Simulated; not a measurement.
Species: the neptunium ion Np80+. Configuration: [Ne] 3s2 3p1. Calculated with a radial shooting solver on a logarithmic mesh with Libxc functionals: Dirac Kohn-Sham, PBE, spin-unpolarised, spherical densities, finite nucleus; open shells fill j = l - 1/2 first; Fermi nuclear charge, rms radius 5.7436 fm.

Radial electron density D(r) = 4 pi r^2 rho(r):

r (bohr)  D(r) (e/bohr)
0.001572          42.46
0.001952          54.39
0.002422          68.46
0.002982          83.73
0.003701          100.6
0.004593          117.0
0.005701          131.0
0.007075          140.1
0.008711          142.2
0.01081           137.2
0.01342           127.0
0.01665           117.3
0.0205            115.1
0.02545           124.6
0.03158           141.6
0.0392            152.5
0.04865           141.9
0.0599            109.8
0.07434           70.50
0.09226           45.47
0.1145            36.04
0.1421            27.76
0.175             15.38
0.2172            4.945
0.2695           0.8288
0.3345          0.06315
0.4151         0.001846

D(r) has 2 maxima, at r = 0.00837, 0.0398 bohr, and minima at 0.0194 bohr, inside which lie 2.19 electrons.

Run time: the run behind this took 0.05 s of wall time on one thread (processor not recorded).
